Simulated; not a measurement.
Basis sets compared for cis-ReMe(CO)4(PMe2Ph) (C13H14O4PRe). Charge 0, multiplicity 1. Geometry r2SCAN-D4/def2-SVP. The program on 2 threads of AMD EPYC 7R13 on a shared host and a share (18 GiB) of an NVIDIA H100 80GB HBM3; times are rough, and most runs start from earlier orbitals.

Cartesian coordinates in Å:
```
C -0.807 -2.067 -2.541
C -0.615 2.108 -1.692
C -0.098 -2.160 0.657
C -2.097 -0.183 1.218
C 0.698 0.505 1.335
C 1.581 1.433 0.764
C 2.515 2.107 1.558
C 2.576 1.861 2.931
C 1.700 0.937 3.511
C 0.769 0.264 2.720
C -0.820 0.523 -4.045
C -2.660 0.002 -1.984
C 1.277 -0.151 -2.278
O -0.590 3.240 -1.446
O -0.895 0.696 -5.183
O -3.788 -0.223 -1.907
O 2.382 -0.462 -2.372
P -0.522 -0.411 0.303
Re -0.682 0.188 -2.116
H -1.669 -2.537 -2.039
H 0.099 -2.604 -2.216
H -0.925 -2.252 -3.620
H -0.082 -2.352 1.741
H -0.834 -2.818 0.174
H 0.894 -2.381 0.235
H -2.874 -0.809 0.753
H -2.000 -0.459 2.278
H -2.406 0.870 1.142
H 1.537 1.636 -0.309
H 3.195 2.828 1.096
H 3.305 2.389 3.552
H 1.742 0.740 4.586
H 0.095 -0.457 3.194
```

In the def2 sets Re takes a core potential; there is no spin–orbit coupling. Single mean-field runs in def2-TZVP are fitted with def2-universal-jkfit. The restricted singlet is unstable towards broken spin symmetry in Hartree–Fock (as tested in another run); at PBE-D4/def2-SVP, PBE-D4/def2-TZVP, PBE0-D4/def2-SVP, PBE0-D4/def2-TZVP this wasn't settled. No other spin state of charge 0 was run.

Binding counts from free atoms (C triplet, O triplet, P quartet, Re sextet, H doublet) in the same basis, without a counterpoise term.

```json
{"level": "PBE-D4/def2-SVP", "functions": "358", "energy (Eh)": "-1222.8166", "HOMO (eV)": "-5.58", "LUMO (eV)": "-2.13", "binding per atom (eV)": "5.13", "wall time": "9 s"}
{"level": "PBE0-D4/def2-SVP", "functions": "358", "energy (Eh)": "-1222.8006", "HOMO (eV)": "-6.65", "LUMO (eV)": "-1.32", "binding per atom (eV)": "4.97", "wall time": "11 s"}
```

Q: Estimate the rows for PBE-D4/def2-TZVP (with forces), PBE0-D4/def2-TZVP.

A: 
```csv
level,functions,energy (Eh),HOMO (eV),LUMO (eV),binding per atom (eV),wall time
PBE-D4/def2-TZVP (with forces),688,-1223.8589,-5.68,-2.28,5.09,9.5 s
PBE0-D4/def2-TZVP,688,-1223.8370,-6.68,-1.42,4.93,12 s
```
